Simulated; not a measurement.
Results of a calculation; reference values are marked as such.
Problem. Ionisation of neutral uranium, [Rn] 5f3 6d1 7s2, to U+, [Rn] 5f3 7s2, under several functionals. Scalar-relativistic Kohn-Sham, spin-unpolarised, spherical densities, point nucleus; a radial shooting solver on a logarithmic mesh with Libxc functionals. Known Delta-SCF values: HCTH/407 5.459 eV; SOGGA 5.344 eV. What does LDA (Slater exchange, VWN5 correlation) give, and what is its highest occupied eigenvalue?

Solution. 5.575 eV by Delta-SCF; the 6d eigenvalue is -2.470 eV. NIST: 6.194 eV (measured).

Beside tabulated values, note that spin-unpolarised runs miss the spin-polarisation part of the exchange energy of open shells, and scalar-relativistic runs lack spin-orbit coupling.

Run times: 6 timed runs behind this needed 0.21 to 0.22 s of wall time each (median 0.22 s), on one thread (processor not recorded).
